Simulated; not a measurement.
The numbers below are computed, except where a source is named.
Th I, 90 electrons, occupied as [Rn] 6d2 7s2 (the NIST ground configuration). Code: a radial shooting solver on a logarithmic mesh with Libxc functionals. Model: Dirac Kohn-Sham, PBEsol, spin-unpolarised, spherical densities, point nucleus; open shells fill j = l - 1/2 first.

Normalised radial functions P(r) = r R(r) (large component), r in bohr:

```
   r/bohr * 5d5/2 (the largest magnitude, 1.17, reaches the edge; | marks zero)
 0.002078                             *
 0.003413                             *
 0.005604                             *
  0.00913                             *
  0.01499                             |*
  0.02442                             | *
  0.04011                             |    *
  0.06586                             |        *
   0.1073                             |         *
   0.1762                          *  |
   0.2893              *              |
   0.4713                             |  *
    0.774                             |                          *
    1.261                             |                 *
     2.07                             |  *
      3.4                             *
    5.539                             *
    9.096                             *
    14.82                             *
```

5d5/2: eigenvalue -87.315 eV, 2 radial nodes at r = 0.163, 0.449 bohr, <r> = 0.942 bohr, 90 % of the charge inside 1.37 bohr.

The run behind this took 0.22 s of wall time on one thread (processor not recorded).
